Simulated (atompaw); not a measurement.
## PBE PAW (atompaw) dataset for rhenium (Re), scalar-relativistic all-electron reference.

Input for atompaw 4.2.0.5:

```
Re 75
GGA-PBE scalarrelativistic loggrid 2001 logderivrange -9 5 351
6 6 5 4 0 0
6 0 0.5
6 1 0
5 2 5
0 0 0
c
c
c
c
v
v
c
c
c
v
v
c
c
v
c
2
2.60 2.00 2.50 1.95
n
n
y
-0.8
n
custom rrkj vanderbiltortho sinc
bessel
1.50
2.60
1.50
2.60
2.60
2.60
PWSCFOUT
UPFDX 0.0125d0 UPFXMIN -7.d0 UPFZMESH 75.d0
END
```

Command:

```bash
atompaw < Re.input > Re.log
```

Resulting log (summary file):

```
Completed calculations for Re (AE)

 Exchange-correlation type: GGA, Perdew-Burke-Ernzerhof

 Radial integration grid is logarithmic
 r0 =   9.1227854E-05 h =   6.8420890E-03   n =      2001 rmax =   8.0000000E+01

 Scalar relativistic calculation

 AEatom converged in  47 iterations
   nz     =  75.00
   delta  =       2.946133723528E-14

 All Electron Orbital energies:
  n  l      occupancy      energy
  1  0      2.0000000E+00 -5.2683707E+03
  2  0      2.0000000E+00 -9.1415443E+02
  3  0      2.0000000E+00 -2.1232574E+02
  4  0      2.0000000E+00 -4.5012395E+01
  5  0      2.0000000E+00 -7.1532570E+00
  6  0      5.0000000E-01 -1.1983009E+00
  2  1      6.0000000E+00 -7.9778463E+02
  3  1      6.0000000E+00 -1.7801822E+02
  4  1      6.0000000E+00 -3.3761620E+01
  5  1      6.0000000E+00 -4.3449499E+00
  6  1      0.0000000E+00 -7.4253890E-01
  3  2      1.0000000E+01 -1.3915761E+02
  4  2      1.0000000E+01 -1.9653327E+01
  5  2      5.0000000E+00 -1.2552532E+00
  4  3      1.4000000E+01 -3.9961690E+00

 Total energy
   Total                    :   -33383.24346858806530

 ---
 Completed calculations for Re (SC)

 Exchange-correlation type: GGA, Perdew-Burke-Ernzerhof

 Radial integration grid is logarithmic
 r0 =   9.1227854E-05 h =   6.8420890E-03   n =      2001 rmax =   8.0000000E+01

 Scalar relativistic calculation

 SCatom converged in   4 iterations
   nz     =  75.00
   delta  =       1.187238314126E-18

 Valence Electron Orbital energies:
  n  l      occupancy      energy
   5  0      2.0000000E+00 -7.1532570E+00
   6  0      5.0000000E-01 -1.1983009E+00
   5  1      6.0000000E+00 -4.3449499E+00
   6  1      0.0000000E+00 -7.4253890E-01
   5  2      5.0000000E+00 -1.2552532E+00

 Total energy
   Total                    :   -33383.24346850658912
   Valence                  :     -793.56695373135972

 PAW parameters:
       lmax =            2
         rc =    2.6141744798531703
        irc =         1501
   rc_shape =    2.0018989718802893
    rc_vloc =    2.5090253339217341
    rc_core =    1.9612244623259647
   Vloc: truncated form - Vps(r)=A.sin(qr)/r for r<rc
   Projector type: RRKJ pseudization + Vanderbilt ortho.
   Sinc^2 compensation charge shape zeroed at   2.0019E+00

 Number of basis functions     6
 No.   n  nodes  l      Energy         Cp coeff         Occ
  1    5    4    0   -0.7153257E+01 -0.1421028E+00  0.2000000E+01
  2    6    5    0   -0.1198301E+01  0.2558242E+01  0.5000000E+00
  3    5    3    1   -0.4344950E+01 -0.1902587E+00  0.6000000E+01
  4    6    4    1   -0.7425389E+00  0.7695568E+01  0.0000000E+00
  5    5    2    2   -0.1255253E+01 -0.2799628E+02  0.5000000E+01
  6  999    3    2   -0.8000000E+00 -0.4467865E-01  0.0000000E+00

 Eigenvalues of overlap operator (in the basis of projectors):
    1        7.64249872E-03
    2        1.76715070E-01
    3        4.19314375E-01
    4        8.16347783E+00
    5        4.99013322E+01
    6        6.53825830E+01

 Orbital leakage outside PAW augmentation regions
   orb  is_core?  %out_of_sphere
   1 0    T           0.00
   2 0    T           0.00
   3 0    T           0.00
   4 0    T           0.00
   5 0    F           0.07
   6 0    F          53.45
   2 1    T           0.00
   3 1    T           0.00
   4 1    T           0.00
   5 1    F           0.57
   6 1    F          79.62
   3 2    T           0.00
   4 2    T           0.00
   5 2    F          13.95
   4 3    T           0.01

 Summary of PAW energies
   Total valence energy     :   -793.56696233106618
   Smooth energy            :     97.77797968725002
   One center               :   -891.34494201831626
   Smooth kinetic           :     53.07244936722547
   Vloc energy              :     53.31583296974728
   Smooth exch-corr         :    -20.90842023229741
   One-center xc            :   -639.23487519197363
```

The run took about 47 s on one core of a shared server CPU.
